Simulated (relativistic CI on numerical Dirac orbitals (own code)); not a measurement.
## Slater and spin-orbit integrals, U68+

These numbers are calculated, not measured: Dirac-Coulomb-Breit CI, orbitals from a KLI potential per configuration, QED by a radiative potential, unscaled Slater integrals (own radial code, finite nucleus).

Slater integrals F^k, G^k are unscaled and averaged over j, outside the closed core [Ne]; ζ comes from projecting the Hamiltonian with its Breit term on Σ l·s of the shell.

- 3s²3p⁶3d⁶: F^2(3d,3d) = 783180, F^4(3d,3d) = 505930, ζ(3d) = 637710 cm⁻¹; <r>(3d) = 0.1304, <r^2>(3d) = 0.0197 (bohr units).
- 3s²3p⁵3d⁷: ζ(3p) = 5.1493e+06, F^2(3d,3d) = 782410, F^4(3d,3d) = 505400, F^2(3p,3d) = 680200, G^1(3p,3d) = 723330, G^3(3p,3d) = 481950, ζ(3d) = 634070 cm⁻¹; <r>(3p) = 0.1437, <r^2>(3p) = 0.02408, <r>(3d) = 0.1305, <r^2>(3d) = 0.01973 (bohr units).
- 3s²3p⁴3d⁸: F^2(3p,3p) = 669970, ζ(3p) = 5.1481e+06, F^2(3d,3d) = 781630, F^4(3d,3d) = 504860, F^2(3p,3d) = 679850, G^1(3p,3d) = 723380, G^3(3p,3d) = 481860, ζ(3d) = 630450 cm⁻¹; <r>(3p) = 0.1438, <r^2>(3p) = 0.0241, <r>(3d) = 0.1306, <r^2>(3d) = 0.01977 (bohr units).

(1) Give the Racah parameters of the d shell in 3s²3p⁶3d⁶.

Averages of the first 10 configurations, taken without configuration mixing, which lowers the lowest level and can move excited configurations by several eV; other configurations of the list can lie among them:

| Configuration | Parity | States | Average energy above the lowest level (eV) |
| --- | --- | --- | --- |
| 3s²3p⁶3d⁶ | even | 210 | 329.3 |
| 3s²3p⁵3d⁷ | odd | 720 | 1228.4 |
| 3s²3p⁴3d⁸ | even | 675 | 2138.5 |
| 3s3p⁶3d⁷ | even | 240 | 2201.4 |
| 3p⁶3d⁸ | even | 45 | 4088.4 |
| 3s3p⁵3d⁸ | odd | 540 | 3098.3 |
| 3s²3p⁶3d⁵4s | even | 504 | 3371.1 |
| 3s²3p⁶3d⁵4p | odd | 1512 | 3743.4 |
| 3s²3p⁴3d⁷4s | even | 3600 | 5155.4 |
| 3s²3p⁶3d⁵4d | even | 2520 | 4093.5 |

Answers

(1) B = F²/49 − 5F⁴/441 = 10247 cm⁻¹ and C = 35F⁴/441 = 40153 cm⁻¹.

Time and hardware: the calculation behind this took 1.8 s (wall time) on one thread (processor not recorded).
